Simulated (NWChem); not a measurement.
|  | SMILES | formula | geometry optimised at |
|---|---|---|---|
| A | [F][Sc]([F])[Cl] | ScClF2 | PBE0/def2-SVP |
| B | [CH3][Sn]([OH])([F])[F] | CH4F2OSn | PBE0/def2-SVP |
| C | [OH][SnH]([F])[F] | SnH2OF2 | PBE0/def2-SVP |
| D | B(C#C)(O)C | C3H5BO | PBE0/def2-SVP |

Rank by dipole moment, lowest first, as NWChem gives it at PBE0/def2-SVP; def2 core potentials past Kr. Flexible species stand in one conformer each, which need not be the lowest.

A (0.71 D), D (1.47 D), C (1.82 D), B (2.85 D)
